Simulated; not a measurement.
Values are calculated unless marked as measured or tabulated.
Species: Pa. Configuration: [Rn] 5f2 6d1 7s2. Code: a radial shooting solver on a logarithmic mesh with Libxc functionals. Model: scalar-relativistic Kohn-Sham, PBE, spin-polarised, spherical densities, finite nucleus; open shells are filled with parallel spins first (spin-orbit coupling, left out, can overturn this in heavy ions); Fermi nuclear charge, rms radius 5.6995 fm; hard spherical wall at 3 bohr.

Normalised radial functions P(r) = r R(r), r in bohr:

r	6s down	5f down	6d down
0.0008306	0.0549	0.0000	0.0000
0.0009516	0.0599	0.0000	0.0000
0.00109	0.0653	0.0000	0.0000
0.001249	0.0711	0.0000	0.0000
0.001431	0.0770	0.0000	0.0000
0.001653	0.0836	0.0000	0.0000
0.001893	0.0900	0.0000	0.0001
0.002169	0.0963	0.0000	0.0001
0.002485	0.1026	0.0000	0.0001
0.002847	0.1086	0.0000	0.0002
0.003262	0.1141	0.0000	0.0003
0.003737	0.1187	0.0000	0.0004
0.004282	0.1222	0.0000	0.0006
0.004906	0.1241	0.0000	0.0008
0.00562	0.1239	0.0000	0.0011
0.006439	0.1211	0.0000	0.0016
0.007377	0.1151	0.0000	0.0023
0.008452	0.1053	0.0001	0.0033
0.009683	0.0910	0.0001	0.0046
0.01109	0.0719	0.0001	0.0065
0.01271	0.0476	0.0002	0.0092
0.01468	0.0163	0.0004	0.0130
0.01682	-0.0178	0.0007	0.0180
0.01927	-0.0551	0.0011	0.0247
0.02207	-0.0937	0.0017	0.0335
0.02529	-0.1304	0.0027	0.0450
0.02897	-0.1613	0.0043	0.0596
0.03319	-0.1816	0.0066	0.0777
0.03803	-0.1864	0.0102	0.0996
0.04357	-0.1709	0.0156	0.1249
0.04992	-0.1321	0.0234	0.1527
0.05719	-0.0700	0.0347	0.1813
0.06552	0.0112	0.0504	0.2076
0.07507	0.1018	0.0718	0.2273
0.086	0.1865	0.0999	0.2350
0.09853	0.2464	0.1358	0.2247
0.1129	0.2621	0.1793	0.1910
0.1304	0.2156	0.2325	0.1263
0.1494	0.1102	0.2863	0.0388
0.1711	-0.0390	0.3385	-0.0668
0.1961	-0.1984	0.3819	-0.1763
0.2246	-0.3228	0.4075	-0.2697
0.2573	-0.3673	0.4059	-0.3245
0.2948	-0.3033	0.3691	-0.3212
0.3378	-0.1333	0.2918	-0.2493
0.387	0.1044	0.1738	-0.1127
0.4434	0.3427	0.0205	0.0688
0.5079	0.5049	-0.1572	0.2611
0.5819	0.5297	-0.3441	0.4229
0.6667	0.3929	-0.5227	0.5138
0.7638	0.1175	-0.6756	0.5051
0.8751	-0.2324	-0.7895	0.3873
1.003	-0.5743	-0.8578	0.1731
1.158	-0.8464	-0.8807	-0.1235
1.327	-0.9736	-0.8606	-0.4243
1.52	-0.9691	-0.8063	-0.6962
1.741	-0.8576	-0.7230	-0.8906
1.995	-0.6779	-0.6103	-0.9582
2.286	-0.4631	-0.4585	-0.8461
2.619	-0.2348	-0.2551	-0.5176
3	0.0000	0.0000	0.0000

6s down: eigenvalue -20.618 eV, 5 radial nodes at r = 0.0157, 0.0644, 0.166, 0.365, 0.801 bohr, <r> = 1.50 bohr, 90 % of the charge inside 2.10 bohr. 5f down (empty): eigenvalue 25.003 eV, 1 radial node at r = 0.451 bohr, <r> = 1.39 bohr, 90 % of the charge inside 2.10 bohr. 6d down (empty): eigenvalue 32.551 eV, 3 radial nodes at r = 0.157, 0.422, 1.09 bohr, <r> = 1.85 bohr, 90 % of the charge inside 2.45 bohr.

The calculation behind this took 0.3 s of wall time on one thread (processor not recorded).
